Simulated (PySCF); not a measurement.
Electric properties by functional and basis

Compound: CH₃F₃SeSi.
Numbering: `[F:1][C:2]([F:3])([F:4])[Se:5][SiH3:6]` (hydrogens: H7, H8, H9 on Si6)

PySCF, dipoles from the SCF density, polarisabilities from static response with core orbitals frozen. Geometry: PBE0-D3(BJ)/def2-SVP; no solvent, vibrations or thermal averaging. The LDA/def2-SVPD calculation is non-relativistic and has no spin–orbit coupling, an omission that weighs most on selenium.

Q: How do dipole and polarisability depend on functional and basis here?

A: 

```tsv
level	μ (D)	α (Å³)	anisotropy (Å³)
LDA/def2-SVPD	1.743	11.23	3.48
PBE/def2-SVPD	1.612	11.13	3.41
B3LYP/def2-SVPD	1.847	10.73	3.19
PBE0/def2-SVPD	1.816	10.64	3.17
BHandHLYP/def2-SVPD	2.059	10.27	2.97
CAM-B3LYP/def2-SVPD	1.977	10.55	3.07
wB97X-D/def2-SVPD	1.887	10.56	3.07
LC-wPBE/def2-SVPD	1.944	10.37	3.00
HF/def2-SVPD	2.194	9.81	2.68
PBE0/6-31G*	1.573	8.51	3.29
PBE0/def2-SVP	1.654	8.65	3.20
PBE0/aug-cc-pVDZ	1.739	10.70	3.25
PBE0/def2-TZVP	1.655	9.94	3.34
PBE0/def2-TZVPD	1.694	10.74	3.25
```

The anisotropy is √(½[(α1 − α2)² + (α2 − α3)² + (α3 − α1)²]). The dipole runs from 1.57 D (PBE0/6-31G*) to 2.19 D (HF/def2-SVPD). No reference polarisability is at hand; against PBE0 in the largest diffuse basis at hand (def2-TZVPD) the other PBE0 rows deviate by 6-31G* -21%, def2-SVP -19%, def2-SVPD -1%, aug-cc-pVDZ 0%, def2-TZVP -7%. In one basis (def2-SVPD) the functionals order the polarisability from HF (lowest) to LDA (highest), a spread of 14%. With PBE0 the polarisability is 9.03 Å³ without diffuse functions (mean of 6-31G*, def2-SVP and def2-TZVP) and 10.69 Å³ with them (mean of def2-SVPD, aug-cc-pVDZ and def2-TZVPD).

Cost: 14 timed runs behind this (inputs of 9 atoms) needed 14 to 77 s of wall time each (median 47 s), on one thread of Arm Neoverse V1. Among them: TDDFT PBE0/6-31G*, 14 s; TDDFT PBE0/aug-cc-pVDZ, 32 s; TDDFT PBE0/def2-SVPD, 47 s; TDDFT CAM-B3LYP/def2-SVPD, 52 s; TDDFT LDA/def2-SVPD, 54 s; TDDFT PBE/def2-SVPD, 77 s. Each time covers all that its run computed. The hosts were shared with other jobs.
